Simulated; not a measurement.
CH4AlFSi can be A, `F[SiH]1[CH2][AlH]1`, or B, `[F][Al]1[CH2][SiH2]1`.

Isolated molecules relaxed with PBE0-D4/def2-TZVP; ΔE leaves out vibrations. CBS: MP2 limit from def2 TZ/QZ plus the TZ coupled-cluster correction, frozen cores. DFT in def2-TZVPP. B3LYP here is the variant with VWN-RPA as its local correlation; programs differ in this.

A:

```xyz
8

F     1.6309   -0.0082   -1.8905
Si    0.2139    0.0538   -1.1364
C     0.1328    0.5968    0.6495
Al   -0.7839   -1.1475    0.5807
H    -0.6897    0.8747   -1.9848
H     0.9976    0.1775    1.2048
H    -0.0354    1.6162    0.9922
H    -1.4662   -2.1633    1.5845
```

B:

Z-matrix (Å, degrees):
```
C
Al 1 1.927
Si 1 1.948 2 73.3
H 1 1.101 2 106.3 3 -105.1
H 1 1.089 2 134.4 3 116.0
F 2 1.644 1 141.9 3 -178.5
H 3 1.489 1 118.5 2 -125.8
H 3 1.489 1 111.5 2 106.6
```

Q: Which isomer does CCSD(T)/CBS put lower? Give the gap. (An estimate is asked.)

A: the program gave: B, by 51.6 kJ/mol.

Q: Give E(B) − E(A) in kJ/mol with B2PLYP, r2SCAN-D4, HF/def2-TZVPP, CCSD(T)/def2-SVP, B3LYP-D4, PBE0-D4, PBE-D4. (Best estimate.)

A: Computed: B2PLYP -52.6, r2SCAN-D4 -50.1, HF/def2-TZVPP -47.1, CCSD(T)/def2-SVP -72.4, B3LYP-D4 -50.5, PBE0-D4 -49.4, PBE-D4 -50.0. None reverses the order clearly.

Q: Does the order hold for the free energy at 298.15 K (harmonic terms from PBE0-D4)? (Estimate.)

A: The calculation gave: Yes: G(B) − G(A) = -50.8 kJ/mol.

Largest T1 diagnostic: 0.014.

Leaving LDA and LC-ωPBE aside and taking each functional with its dispersion term where it has one, the values, not all of them listed here, spread over 12.2 kJ/mol, from B2PLYP to B97M-V. LDA lies +4.6 kJ/mol from PBE without D4. In def2-TZVPP, CCSD(T) changes the Hartree–Fock value by −6.5 kJ/mol (the triples alone add −0.3 kJ/mol) and MP2 changes it by −7.7 kJ/mol.

Wall-clock times of runs on species here (8 atoms): CCSD(T)/def2-SVP single point (2 runs), 1.2 to 2.2 s each; LC-wPBE/def2-TZVPP single point (2 runs), 1.6 to 2.9 s each; B3LYP-D4/def2-TZVPP single point (2 runs), 2.5 to 4.8 s each; r2SCAN-D4/def2-TZVPP single point (2 runs), 2.5 to 6 s each; PBE0-D4/def2-TZVP relaxation (2 runs), 18 to 22 s each; PBE0-D4/def2-TZVP vibrational analysis (2 runs), 54 to 95 s each. They ran on 2 threads of Arm Neoverse V2 or Intel Xeon 6975P-C. The hosts were shared with other jobs. The program was a development build.
